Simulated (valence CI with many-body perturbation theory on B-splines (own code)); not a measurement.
Values are calculated unless marked as measured or tabulated.
## Mt⁴⁵⁺: magnetic and hyperfine properties of the levels

Method: relativistic CI+MBPT: four valence electrons over a frozen Dirac-Fock core [Kr] 4d10 4f14, a basis of 11 s, 11 p, 10 d, 8 f, 5 g, 2 h functions for each j, with the one-electron correlation potential Σ1, the two-electron term Σ2, the three-electron term Σ3, Breit, model QED; selected CI, second order for the rest, scaled by the run's own slope (own B-spline code, finite nucleus).

The last digits are not significant, and no measured levels were compared; by estimate large intervals hold to a few tenths of a per cent, small ones and those within an open d or f shell to about a per cent. The list stops below the first excitations out of the core. The start configuration was taken from a lighter ion of the sequence.

A/g_I is the dipole constant over the nuclear g factor μ/I (μ in nuclear magnetons, uniformly magnetised nucleus), B/Q the quadrupole constant per barn. Both hold the static response of the core; the bare values leave it out. Large factors of s and p1/2 electrons are usually good to 5 to 10 %; those of open d and f shells near neutrality can be off by tens of per cent, and small factors of p3/2, d and f electrons come from cancelling terms and can be off by a factor of two or in sign, in half-filled shells by more. B is blank for J = 1/2, where it vanishes, and for nearly pure S terms. Energies count from the lowest level. Levels with J = 0 are left out.

Levels are named by their leading jj configuration (3d3/2^4 stands for four electrons in 3d with j = 3/2), which in mixed levels can hold well under half, so a name can repeat and another be missing.

| Level | E (eV) | g | A/g_I (MHz) | A/g_I bare | B/Q (MHz/b) | B/Q bare |
| --- | --- | --- | --- | --- | --- | --- |
| (5s^2 5p1/2 5p3/2) J=1 | 220.59 | 1.497 | -411000 | -401000 | 89000 | 85200 |
| (5s^2 5p1/2 5p3/2) J=2 | 223.95 | 1.167 | 551000 | 530000 | 167000 | 160000 |
| (5s 5p1/2^2 5p3/2) J=2 | 325.79 | 1.518 | 1280000 | 1230000 | 170000 | 163000 |
| (5s 5p1/2^2 5p3/2) J=1 | 337.13 | 1.127 | -1120000 | -1080000 | 103000 | 98500 |

Time and hardware: the calculation behind this needed 52 s of wall time on one thread of AMD EPYC 9R45 (Zen 5). The host was shared with other jobs.
